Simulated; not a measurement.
Reactions of C$_{2}$H$_{6}$O$_{2}$Sn, SMILES `[CH3][SnH]([OH])[CH]=O`.

Program: an electronic-structure code. Geometries: PBE0-D4/def2-TZVP. ΔE: electronic, gas phase. CBS: MP2 limit from def2 TZ/QZ plus the TZ coupled-cluster correction, frozen cores. This one scheme is used for every species. Functionals use def2-TZVPP. def2 core potentials past Kr. For I, Sn outer-core shells are correlated without core-valence functions, which leaves a few kJ/mol of doubt a bond. Each species was taken in one conformer, which may not be the lowest.

| reaction | B2PLYP (kJ/mol) | CCSD(T)/CBS(def2) (kJ/mol) |
| --- | --- | --- |
| `[CH3][SnH]([OH])[CH]=O` + `[NH2][Al]([F])[Cl]` → `C[NH][Al]([F])[Cl]` + `O=[CH][SnH2][OH]` | 76 | 83 |
| `[CH3][SnH]([OH])[CH]=O` + NH₃ → `[NH2][SnH]([OH])[CH]=O` + CH₄ | -23 | -19 |
| `[CH3][SnH]([OH])[CH]=O` → `C[O][Sn][O]C` | -121 | -108 |
| `[CH3][SnH]([OH])[CH]=O` + H₂ → `[CH3][SnH2][CH]=O` + H₂O | 5 | 5 |
| `[CH3][SnH]([OH])[CH]=O` + HI → `O=[CH][SnH]([OH])[I]` + CH₄ | -139 | -138 |
| `[CH3][SnH]([OH])[CH]=O` → `C=O` + `[CH3][Sn][OH]` | -24 | -5 |
| `[CH3][SnH]([OH])[CH]=O` + H₂S → `[CH3][SnH]([OH])[SH]` + `C=O` | -96 | -98 |
| `[CH3][SnH]([OH])[CH]=O` + NH₃ → `[CH3][SnH]([NH2])[OH]` + `C=O` | -27 | -29 |
| `[CH3][SnH]([OH])[CH]=O` + CH₃OH → `C[O][SnH]([CH3])[OH]` + `C=O` | -53 | -55 |
| `[CH3][SnH]([OH])[CH]=O` + `NC(O)O` → `CNC(O)O` + `O=[CH][SnH2][OH]` | 71 | 75 |

Largest T1 diagnostic: 0.017, for `C[O][Sn][O]C`.

Wall-clock times of runs on species here (2 to 13 atoms): PBE0-D4/def2-TZVPP single point (22 runs), 0.05 to 47 s each on 2 to 4 threads, plus one NVIDIA H100 GPU for one of the runs; PBE0-D4/def2-TZVP vibrational analysis (18 runs), 0.15 s to 3.1 min each on 2 to 4 threads. They ran on various AMD EPYC, Arm Neoverse and Intel Xeon processors (where recorded). Some hosts and some GPUs were shared, and the program was a development build.
